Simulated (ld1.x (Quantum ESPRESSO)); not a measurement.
# How hard is this rubidium (Rb) TM potential?

Rb (Z = 37), norm-conserving Troullier–Martins (Kleinman–Bylander form), made with ld1.x (Quantum ESPRESSO) 7.5 (LDA (PZ), scalar-relativistic). Core [Ar] 3d10, reference 4s2 4p6 5s1 5p0. Waves: 4s (bound): rc 2.40 bohr; 4p (bound): rc 2.35 bohr; 4d channel at -0.04 Ry: rc 1.85 bohr. Local part: the d channel. Core correction: none.

Occupied shells without a wave of their own: 5s. They enter only through the test configuration that unscreens the potential.

The pseudo-atom Hamiltonian at the reference potential is diagonalised in spherical Bessel functions j_l(qr) that vanish at 20 bohr, with q² up to the cutoff. All-electron valence levels (Ry): 4s -2.3494, 5s -0.1739, 4p -1.1783, 5p -0.0577.

Q: How do the lowest levels (Ry) of each channel move with the cutoff, and are there ghosts?

A:

| cutoff (Ry) | s #1 | s #2 | s #3 | p #1 | p #2 | d #1 | f #1 | Σ f·Δε (mRy) |
| --- | --- | --- | --- | --- | --- | --- | --- | --- |
| 8 | -2.3349 | -0.1778 | 0.0078 | -1.1240 | -0.0545 | 0.0045 | 0.0844 | 356.2 |
| 10 | -2.3388 | -0.1778 | 0.0078 | -1.1603 | -0.0563 | 0.0030 | 0.0844 | 130.7 |
| 15 | -2.3473 | -0.1780 | 0.0078 | -1.1781 | -0.0573 | 0.0012 | 0.0844 | 7.1 |
| 18 | -2.3489 | -0.1780 | 0.0078 | -1.1782 | -0.0573 | 0.0006 | 0.0844 | 2.8 |
| 21 | -2.3490 | -0.1780 | 0.0077 | -1.1782 | -0.0573 | 0.0004 | 0.0844 | 2.6 |
| 25 | -2.3490 | -0.1781 | 0.0077 | -1.1783 | -0.0573 | 0.0003 | 0.0844 | 1.7 |
| 35 | -2.3495 | -0.1782 | 0.0077 | -1.1784 | -0.0573 | 0.0002 | 0.0844 | 0.1 |
| 40 | -2.3495 | -0.1782 | 0.0077 | -1.1784 | -0.0573 | 0.0002 | 0.0844 | 0.0 |
| 400 | -2.3495 | -0.1782 | 0.0077 | -1.1784 | -0.0573 | 0.0002 | 0.0844 | 0.0 |

Result: no extra level below or beside the all-electron valence levels (s, p, d, f tested); 10 mRy is reached at 15 Ry and 1 mRy at 30 Ry.

Run time: the calculation behind this took 1.9 s on one thread (processor not recorded).
